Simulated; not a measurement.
Start from `CO[CH]1[CH2][AlH]1` and change one atom or group to get `[CH2]1[CH2][AlH]1`.

PBE0-D4/def2-TZVP geometries, multiplicity 1. Each molecule was computed in one conformer, which needn't be the lowest.

```csv
property,`CO[CH]1[CH2][AlH]1`
HOMO–LUMO gap (PBE0/def2-TZVPP) / eV,4.15
HOMO energy (PBE0/def2-TZVPP) / eV,-5.57
HOMO energy (PBE/def2-TZVPP) / eV,-4.46
LUMO energy (PBE/def2-TZVPP) / eV,-2.19
LUMO energy (ωB97M-V/def2-TZVPP) / eV,0.15
size of the dipole moment (PBE/def2-TZVPP) / D,1.30
```

Q: What does the change do to each property? (Best estimate.)

A: The calculation gave: 
| property | `[CH2]1[CH2][AlH]1` | shift |
| --- | --- | --- |
| HOMO–LUMO gap (PBE0/def2-TZVPP) / eV | 4.57 | 0.42 |
| HOMO energy (PBE0/def2-TZVPP) / eV | -5.83 | -0.26 |
| HOMO energy (PBE/def2-TZVPP) / eV | -4.75 | -0.29 |
| LUMO energy (PBE/def2-TZVPP) / eV | -2.03 | 0.16 |
| LUMO energy (ωB97M-V/def2-TZVPP) / eV | 0.31 | 0.16 |
| size of the dipole moment (PBE/def2-TZVPP) / D | 0.62 | -0.68 |

With PBE0 the HOMO falls by 0.26 eV and the LUMO rises by 0.16 eV, so the gap widens by about 0.42 eV. PBE moves the HOMO by -0.29 eV and ωB97M-V by -0.27 eV. Dipoles are sizes alone; their direction can turn.

Positive LUMOs are unbound, so they and the gaps depend on the basis.

Wall times of runs on species here (8 to 12 atoms): PBE0-D4/def2-TZVPP single point (2 runs), 1.4 to 2.2 s each on 2 to 4 threads; PBE0-D4/def2-TZVP vibrational analysis, 68 s on 2 threads. They ran on AMD EPYC 9R45 or Arm Neoverse V1. The hosts were shared, and the program was a development build.
